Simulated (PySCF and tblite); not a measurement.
The numbers below are computed, except where a source is named.
3 regioisomers of C4H10OSi:

```json
{"isomer": "A", "SMILES": "[OH:1][C@@H:2]1[CH2:3][CH2:4][CH2:5][SiH2:6]1"}
{"isomer": "B", "SMILES": "[OH:1][C@@H:2]1[CH2:3][CH2:4][SiH2:5][CH2:6]1"}
{"isomer": "C", "SMILES": "[OH:1][SiH:2]1[CH2:3][CH2:4][CH2:5][CH2:6]1"}
```

Protocol: conformer search, at most 6 conformers an isomer, GFN2-xTB geometries, energies B3LYP/def2-SVP (IEF-PCM, cyclohexane) (D3(BJ) added where defined), weights at 298.15 K with GFN2-xTB thermal terms. Programs: PySCF with density fitting and tblite.

(1) Rank the isomers by free energy at 298.15 K.

## Answers

(1) 
```csv
isomer,ΔG (kcal/mol),"ΔE, lowest conformer",conformers,largest weight %,rms dipole (D)
C,0.0,0.0,2,69,1.44
B,30.1,31.5,6,48,1.65
A,37.2,38.7,6,47,1.50
```

ΔG is for one enantiomer.

The calculation behind this (16 atoms in its input) took 6.4 min (wall time) on one thread of Intel Xeon Platinum 8488C, with a peak memory of 0.9 GiB. The host was shared with other jobs.
